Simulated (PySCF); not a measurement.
Several molecules and their computed UV-vis stick spectra, shuffled. Theory: TDDFT B3LYP/def2-SVPD, vertical, gas phase, core orbitals frozen in the response (PySCF). Geometries: PBE0-D3(BJ)/def2-SVP; one conformer of each isolated species. Triplets are in the Tamm–Dancoff approximation. Relativistic effects are left out although some hold elements past zinc.

A. `C=C(C/C=C\CC)[O][GeH3]`
B. `CC[C@@H]1C=C[C@@H](OC)[GeH2]1`
C. `CC(C)[O][GeH]1[CH2]C=C[CH2]1`
D. `CC[C@@H]1C=C[C@H](OC)[GeH2]1`
E. `C[C@H]1C[C@]2(C[C@@H]2[O][GeH3])C1`

Lowest singlet levels (six at most, fewer where fewer were computed) with oscillator strengths:

1. 5.56 eV (f 0.012); 6.01 eV (f 0.008); 6.15 eV (f 0.037); 6.45 eV (f 0.001); 6.62 eV (f 0.058); 6.64 eV (f 0.070); T1 4.34 eV
2. 6.39 eV (f 0.004); 6.43 eV (f 0.000); 6.56 eV (f 0.012); 6.62 eV (f 0.002); 6.75 eV (f 0.007); 6.84 eV (f 0.050); T1 4.34 eV
3. 5.87 eV (f 0.011); 6.19 eV (f 0.001); 6.25 eV (f 0.074); 6.53 eV (f 0.028); 6.88 eV (f 0.014); 7.08 eV (f 0.008); T1 5.64 eV
4. 5.16 eV (f 0.000); 5.47 eV (f 0.029); 5.72 eV (f 0.048); 5.86 eV (f 0.004); 6.05 eV (f 0.078); 6.25 eV (f 0.069); T1 4.27 eV
5. 5.62 eV (f 0.011); 6.10 eV (f 0.019); 6.41 eV (f 0.010); 6.56 eV (f 0.031); 6.65 eV (f 0.037); 6.79 eV (f 0.020); T1 4.26 eV

Question: Which spectrum belongs to which structure?

Answer: 1 = D, 2 = C, 3 = E, 4 = A, 5 = B.
- A: S1 at 5.16 eV, HOMO→LUMO (95%); Löwdin shares by element: HOMO carbon 63% or more, oxygen 20%, hydrogen 4% or more; LUMO germanium 42%, hydrogen 23% or more, oxygen 12% (atoms not listed hold the other 22%); HOMO -6.34 and LUMO -0.28 eV.
- B: S1 at 5.62 eV, HOMO→LUMO (78%), HOMO-1→LUMO (17%); Löwdin shares by element: HOMO carbon 40% or more, oxygen 26% (atoms not listed hold the other 34%); LUMO carbon 67% or more (atoms not listed hold the other 33%); HOMO -6.90 and LUMO -0.30 eV.
- C: S1 at 6.39 eV, HOMO→LUMO+2 (66%), HOMO→LUMO+1 (31%); Löwdin shares by element: HOMO carbon 83% or more (atoms not listed hold the other 17%); LUMO carbon 78% or more (atoms not listed hold the other 21%); HOMO -6.94 and LUMO 0.14 eV.
- D: S1 at 5.56 eV, HOMO→LUMO (94%); Löwdin shares by element: HOMO oxygen 35%, carbon 23% or more, germanium 12% (atoms not listed hold the other 31%); LUMO carbon 74% or more (atoms not listed hold the other 26%); HOMO -6.58 and LUMO -0.07 eV.
- E: S1 at 5.87 eV, HOMO→LUMO (92%); Löwdin shares by element: HOMO carbon 48% or more, oxygen 26% (atoms not listed hold the other 26%); LUMO germanium 40%, hydrogen 23% or more, oxygen 13% (atoms not listed hold the other 23%); HOMO -6.89 and LUMO -0.12 eV.
B and D have S1 within 0.07 eV of each other; their strongest listed levels stand at 6.65 eV (f 0.037) and 6.64 eV (f 0.070).

Time and hardware: 5 timed runs behind this (TDDFT B3LYP/def2-SVPD; inputs of 23 atoms) took 9.9 to 19 min of wall time each (median 13 min), on one thread of Arm Neoverse N1 or Arm Neoverse V2. The hosts were shared with other jobs.
